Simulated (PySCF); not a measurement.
# Telling isomers of C₄H₉NOSi₂ apart by NMR

- PBE0/pcSseg-1 with gauge-including orbitals
- geometry: GFN2-xTB
- code: PySCF 2.14
- no solvent, single conformer, fast rotation and ring inversion assumed for equivalent nuclei, no relativistic terms

Referencing at the same level of theory: $^{1}$H (31.72 ppm), $^{13}$C (186.93 ppm) against TMS. Where no couplings were computed, multiplicities follow the n + 1 count of equivalent neighbours, and m marks all less simple cases (inequivalent or close neighbours, rings, F or P nearby). Shifts are as computed. Against solution values, carbons near 30 ppm lie about +3 ppm off and those near 130 ppm about +5 ppm. Of 1211 compounds with measured shifts, 218 miss one by over three times the rms of a fit or turn the order of signals round; such compounds aren't used in these exercises.

(1) Tabulate the signals of `N#C[Si@H]1CC[SiH2]OC1`, `N#C[C@H]1C[Si@@H](O[SiH3])C1`, `[SiH3][SiH2]Cc1ncco1` and their relative energies.

(2) What is the quickest way to tell N#C[C@H]1C[Si@@H](O[SiH3])C1 from [SiH3][SiH2]Cc1ncco1?

(3) What is the quickest way to tell N#C[Si@H]1CC[SiH2]OC1 from N#C[C@H]1C[Si@@H](O[SiH3])C1?

(4) What is the quickest way to tell N#C[Si@H]1CC[SiH2]OC1 from [SiH3][SiH2]Cc1ncco1?

## Answers

(1) 
```json
{"SMILES": "N#C[Si@H]1CC[SiH2]OC1", "carbon types": "1×C 3×CH2", "δC": "124.3, 56.0, 8.7, 8.2", "δH": "5.08 (m, 1H), 4.76 (m, 1H), 4.50 (m, 1H), 4.43 (m, 1H), 4.23 (m, 1H), 1.80 (m, 1H), 1.46 (m, 1H), 0.96 (m, 1H), 0.85 (m, 1H)", "E rel. (kcal/mol)": "8.4"}
{"SMILES": "N#C[C@H]1C[Si@@H](O[SiH3])C1", "carbon types": "1×C 1×CH 2×CH2", "δC": "129.5, 31.2, 14.5", "δH": "5.40 (m, 1H), 5.26 (s, 3H), 2.70 (m, 1H), 2.15 (m, 2H), 2.13 (m, 2H)", "E rel. (kcal/mol)": "0.0"}
{"SMILES": "[SiH3][SiH2]Cc1ncco1", "carbon types": "1×C 2×CH 1×CH2", "δC": "172.3, 142.5, 134.1, 11.9", "δH": "7.49 (m, 1H), 7.27 (m, 1H), 4.16 (m, 2H), 3.87 (t, 3H), 2.38 (t, 2H)", "E rel. (kcal/mol)": "35.8"}
```

Energies are electronic energies at PBE0/pcSseg-1 on these geometries, without zero-point or thermal terms, each for the one conformer computed, which needn't be the lowest.

(2) Count the carbon signals: 3 against 4. The first has an sp3 CH α to a nitrile at 14.5 ppm, the second an aromatic CH next to the ring oxygen at 142.5 ppm. Their most deshielded carbons lie at 129.5 and 172.3 ppm. In the proton spectra the most deshielded non-exchanging signals are 5.40 (m, 1H) and 7.49 (m, 1H).

(3) Count the carbon signals: 4 against 3. The first has an sp3 CH2 bonded to O and Si at 56.0 ppm, the second an sp3 CH α to a nitrile at 14.5 ppm. Their most deshielded carbons lie at 124.3 and 129.5 ppm.

(4) Both give the same number of carbon signals, but DEPT or the intensities differ. The first has a nitrile carbon (C) at 124.3 ppm, the second an aromatic CH next to the ring oxygen at 142.5 ppm. Their most deshielded carbons lie at 124.3 and 172.3 ppm. In the proton spectra the most deshielded non-exchanging signals are 5.08 (m, 1H) and 7.49 (m, 1H).

Cost: 3 timed runs behind this (PBE0/pcSseg-1 NMR shielding; inputs of 17 atoms) took 18 s to 2.2 min of wall time each, on one thread of various AMD EPYC, Arm Neoverse and Intel Xeon processors. The hosts were shared with other jobs.
